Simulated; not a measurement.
Po, configuration [Hg] 6p4. Calculated with a radial shooting solver on a logarithmic mesh with Libxc functionals: scalar-relativistic Kohn-Sham, revPBE, spin-unpolarised, spherical densities, finite nucleus; Fermi nuclear charge, rms radius 5.5628 fm.

Normalised radial functions P(r) = r R(r), r in bohr:

```
   r/bohr * 5s (the largest magnitude, 1.31, reaches the edge; | marks zero)
 0.001105                             | *
 0.001497                             |  *
 0.002029                             |  *
 0.002772                             |   *
 0.003757                             |    *
 0.005091                             |    *
 0.006956                             |    *
 0.009427                             |   *
  0.01278                             |  *
  0.01745                             *
  0.02365                          *  |
  0.03232                       *     |
   0.0438                     *       |
  0.05936                        *    |
  0.08109                             |  *
   0.1099                             |         *
   0.1489                             |        *
   0.2035                         *   |
   0.2758              *              |
   0.3737                   *         |
   0.5106                             |           *
    0.692                             |                          *
   0.9378                             |                      *
    1.281                             |          *
    1.736                             |  *
    2.353                             *
    3.215                             *
    4.357                             *
    5.905                             *
    8.067                             *
```

5s: eigenvalue -171.69 eV, 4 radial nodes at r = 0.0180, 0.0729, 0.189, 0.434 bohr, <r> = 0.810 bohr, 90 % of the charge inside 1.15 bohr.

Time and hardware: the calculation behind this took 0.12 s on one thread (processor not recorded).
